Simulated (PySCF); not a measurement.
# Computed structure and properties of [Hf(Cp)]3+

System: [Hf(Cp)]3+ (singlet); start: template (C5v). Method: PySCF 2.14.0, RKS PBE0, Hf def2-SVP with ECP60, C def2-SVP, H def2-SVP; non-relativistic Hamiltonian with scalar-relativistic core potentials where named; density fitting; no spin-orbit coupling.

Input of the relaxation:

```python
mol = gto.M(atom='''
Hf    -0.00000    -0.00000    -0.52031
C      1.21000    -0.00000     1.43569
C      0.37391     1.15078     1.43569
C     -0.97891     0.71122     1.43569
C     -0.97891    -0.71122     1.43569
C      0.37391    -1.15078     1.43569
H      2.29997    -0.00001     1.48569
H      0.71074     2.18740     1.48569
H     -1.86071     1.35189     1.48569
H     -1.86072    -1.35188     1.48569
H      0.71072    -2.18740     1.48569''',
    basis={'Hf': 'def2-SVP', 'C': 'def2-SVP', 'H': 'def2-SVP'},
    ecp={'Hf': 'def2-SVP'},
    charge=3, spin=0)
mf = dft.RKS(mol, xc='PBE0')
mf.grids.atom_grid = (50, 194)
mf = mf.density_fit()  # fitting sets: Hf def2-universal-JKFIT, C def2-universal-JKFIT, H def2-universal-JKFIT
mf.conv_tol = 1e-08; mf.max_cycle = 55
mf.kernel(dm0)  # dm0: converged density of the start geometry
# quasi-Newton relaxation in Cartesian coordinates to a largest gradient under 0.00045 Eh/bohr, steps kept in the point group
```

Run from Python with OMP_NUM_THREADS=2; the lines above give its settings. Where DIIS fails, smearing, a level shift and second-order steps follow.
It took 63 s on 2 threads of Arm Neoverse V1, with other jobs on the host, from the converged density of the start.

Course of the relaxation:

```csv
step,energy above end (eV),largest force component within the symmetry (eV/Å)
0,0.1591,2.556
1,0.0456,1.521
2,0.0114,0.608
3,0.0027,0.183
4,0.0004,0.020
5,0.0000,0.017
6,0.0000,0.005
```

Relaxed geometry (C5v):

```xyz
11

Hf    0.0000    0.0000   -0.5850
C     1.2197    0.0000    1.4610
C     0.3769    1.1600    1.4610
C    -0.9868    0.7169    1.4610
C    -0.9868   -0.7169    1.4610
C     0.3769   -1.1600    1.4610
H     2.3250    0.0000    1.4733
H     0.7185    2.2112    1.4733
H    -1.8810    1.3666    1.4733
H    -1.8810   -1.3666    1.4733
H     0.7185   -2.2112    1.4733
```

```tsv
contact	Å
Hf1–C4 (Cp)	2.382
```

On the finer grid (75, 302):

The HOMO is -24.27 eV. The LUMO is -20.14 eV and the dipole about the centre of mass is 1.86 D. The set of Mulliken populations of Hf1 outside the core potential is s 2.29, p 6.11, d 1.63, f 0.07. The D3(BJ) dispersion energy (not in the energies) is -0.253 eV.

```tsv
atom	Mulliken (e)	Löwdin (e)	spin (e)
Hf1	1.89	1.65	0.00
C2	-0.02	0.12	0.00
C3	-0.02	0.12	0.00
C4	-0.02	0.12	0.00
C5	-0.02	0.12	0.00
C6	-0.02	0.12	0.00
H7	0.25	0.15	0.00
H8	0.25	0.15	0.00
H9	0.25	0.15	0.00
H10	0.25	0.15	0.00
H11	0.25	0.15	0.00
```

On the grid (50, 194), as all that follows. Harmonic modes: a minimum; lowest 250 cm⁻¹ (negative: unstable), highest 3145 cm⁻¹, zero-point energy 2.241 eV.

Taking off one Cp (charge -1, singlet; the rest: singlet) in vacuum, both parts rigid, costs 43.47 eV; the small basis without counterpoise inflates it. Most of it is the attraction of opposite charges; other ways to part are cheaper, and one spin state was tried for the rest.

Rigid scan of Cp along the line from its metal:

```json
{"distance to the ring centre (Å)": "1.75", "energy (eV)": "1.399"}
{"distance to the ring centre (Å)": "1.85", "energy (eV)": "0.557"}
{"distance to the ring centre (Å)": "1.95", "energy (eV)": "0.125"}
{"distance to the ring centre (Å)": "2.05", "energy (eV)": "0.000"}
{"distance to the ring centre (Å)": "2.15", "energy (eV)": "0.102"}
{"distance to the ring centre (Å)": "2.25", "energy (eV)": "0.366"}
{"distance to the ring centre (Å)": "2.45", "energy (eV)": "1.184"}
```

One start shape was tried, so this needn't be the lowest isomer.
